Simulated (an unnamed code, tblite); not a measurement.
Forces on cis-ZrF2(guanMe)2 (C10H24F2N6Zr) at its PBE-D4/def2-SVP geometry. Charge 0, multiplicity 1.

In the def2 sets Zr takes a core potential; there is no spin–orbit coupling. The xTB rows come from tblite. Single mean-field runs in def2-TZVP are fitted with def2-universal-jkfit.

GFN2-xTB (tblite), largest force 0.88 eV/Å:

```xyz
43
positions Å, forces eV/Å
Zr   -0.326    1.183    1.425    0.091   -0.333   -0.401
F    -1.356    1.007    3.075    0.118    0.136   -0.551
F     0.246    3.017    1.775    0.004   -0.581    0.016
N    -1.680   -0.111    0.162    0.252    0.668    0.113
C    -1.757   -1.530   -0.099   -0.102   -0.648   -0.314
C    -1.881    0.839   -0.769    0.353    0.251    0.462
N    -2.666    0.666   -1.895   -0.057   -0.042   -0.091
C    -3.852   -0.169   -1.873   -0.295   -0.079    0.008
C    -2.365    1.338   -3.144    0.087    0.065   -0.285
N    -1.220    1.978   -0.475   -0.156   -0.794    0.345
C    -1.631    3.297   -0.905   -0.309    0.518   -0.278
H    -1.538   -1.784   -1.162   -0.087    0.171    0.402
H    -2.750   -1.972    0.149    0.362    0.266   -0.071
H    -1.012   -2.051    0.538   -0.261    0.321   -0.242
H    -4.104   -0.435   -0.831    0.182    0.185   -0.526
H    -4.714    0.391   -2.298    0.465   -0.228    0.177
H    -3.733   -1.108   -2.461    0.030    0.502    0.258
H    -1.344    1.756   -3.110   -0.526   -0.257    0.043
H    -3.078    2.162   -3.379    0.295   -0.438    0.189
H    -2.405    0.606   -3.982   -0.018    0.311    0.450
H    -1.336    4.032   -0.129   -0.097   -0.385   -0.227
H    -1.143    3.624   -1.853   -0.139   -0.210    0.354
H    -2.732    3.375   -1.056    0.404   -0.097    0.071
N     0.837   -0.603    2.133    0.230    0.533   -0.661
C     1.045   -1.205    3.433    0.249   -0.309    0.533
C     1.787   -0.498    1.180   -0.506    0.311    0.213
N     2.859   -1.364    1.054    0.087   -0.066   -0.039
C     2.756   -2.762    1.423   -0.021   -0.304   -0.004
C     4.151   -0.908    0.578    0.292    0.088    0.004
N     1.563    0.547    0.364   -0.415   -0.088    0.586
C     2.018    0.617   -1.007    0.321   -0.141   -0.638
H     2.102   -1.128    3.777   -0.377    0.001   -0.189
H     0.762   -2.282    3.470    0.085    0.412   -0.110
H     0.403   -0.685    4.172    0.235   -0.115   -0.376
H     1.695   -3.040    1.554    0.539    0.210   -0.097
H     3.175   -3.396    0.610   -0.170    0.367    0.369
H     3.306   -3.007    2.361   -0.230    0.209   -0.467
H     4.172    0.196    0.550   -0.073   -0.580    0.048
H     4.402   -1.295   -0.436   -0.207    0.132    0.509
H     4.949   -1.245    1.277   -0.433    0.116   -0.315
H     1.265    1.173   -1.605    0.237   -0.242    0.338
H     2.983    1.163   -1.125   -0.379   -0.203    0.146
H     2.148   -0.389   -1.468   -0.062    0.365    0.247
```

LDA (SPW92)/def2-TZVP (unnamed code), largest force 0.49 eV/Å:

```
Zr 0.021 -0.082 -0.099
F 0.296 -0.007 -0.350
F -0.184 -0.397 -0.137
N -0.004 0.224 -0.432
C -0.066 0.326 -0.040
C 0.023 -0.021 0.008
N 0.116 0.038 0.193
C 0.347 0.174 -0.011
C -0.103 -0.133 0.349
N -0.321 -0.279 -0.096
C 0.043 -0.318 0.012
H -0.052 0.109 0.177
H 0.164 0.134 -0.042
H -0.100 0.141 -0.100
H 0.111 0.039 -0.130
H 0.206 -0.064 0.075
H 0.031 0.190 0.109
H -0.150 -0.046 0.073
H 0.114 -0.157 0.096
H -0.006 0.103 0.203
H -0.035 -0.171 -0.105
H -0.076 -0.111 0.159
H 0.197 -0.076 0.029
N 0.388 0.037 -0.196
C 0.027 0.070 -0.312
C -0.018 0.008 -0.025
N -0.168 0.151 0.036
C 0.035 0.383 -0.046
C -0.361 -0.123 0.071
N 0.068 -0.458 0.149
C 0.001 -0.093 0.321
H -0.175 0.002 -0.120
H 0.055 0.192 -0.062
H 0.098 -0.057 -0.170
H 0.131 0.112 0.007
H -0.071 0.173 0.130
H -0.098 0.100 -0.165
H -0.079 -0.156 -0.012
H -0.100 0.057 0.189
H -0.199 0.040 -0.104
H 0.090 -0.104 0.145
H -0.172 -0.104 0.077
H -0.022 0.157 0.145
```

PBE-D4/def2-TZVP (unnamed code), largest force 0.38 eV/Å:

```
Zr 0.024 -0.092 -0.111
F -0.051 -0.010 0.087
F 0.027 0.096 0.017
N -0.015 0.227 -0.053
C -0.027 -0.361 -0.116
C -0.040 -0.012 -0.069
N 0.085 0.016 0.125
C -0.266 -0.189 0.030
C 0.088 0.158 -0.275
N -0.027 -0.226 0.024
C -0.140 0.333 -0.119
H -0.050 0.083 0.276
H 0.248 0.145 -0.052
H -0.195 0.166 -0.184
H 0.088 0.075 -0.279
H 0.250 -0.122 0.105
H -0.005 0.258 0.148
H -0.279 -0.114 0.011
H 0.173 -0.224 0.085
H 0.001 0.170 0.244
H -0.083 -0.222 -0.198
H -0.109 -0.112 0.237
H 0.281 -0.037 0.048
N 0.069 0.077 -0.205
C 0.089 -0.154 0.337
C 0.059 -0.054 -0.011
N -0.117 0.097 0.012
C -0.045 -0.314 0.085
C 0.284 0.126 -0.105
N -0.022 -0.095 0.212
C 0.136 -0.028 -0.354
H -0.268 -0.007 -0.102
H 0.065 0.273 -0.041
H 0.179 -0.123 -0.219
H 0.284 0.096 -0.032
H -0.103 0.196 0.198
H -0.135 0.091 -0.246
H -0.026 -0.300 0.006
H -0.092 0.088 0.269
H -0.236 0.072 -0.167
H 0.195 -0.169 0.182
H -0.251 -0.134 0.064
H -0.044 0.256 0.134
```

Run times (inputs of 43 atoms), on AMD EPYC 7R13: PBE-D4/def2-TZVP single point in the unnamed code, 12 s on one NVIDIA H100 GPU, with 2 threads. Each time covers all that its run computed. The hosts and some GPUs were shared with other jobs. The unnamed code was a development build.
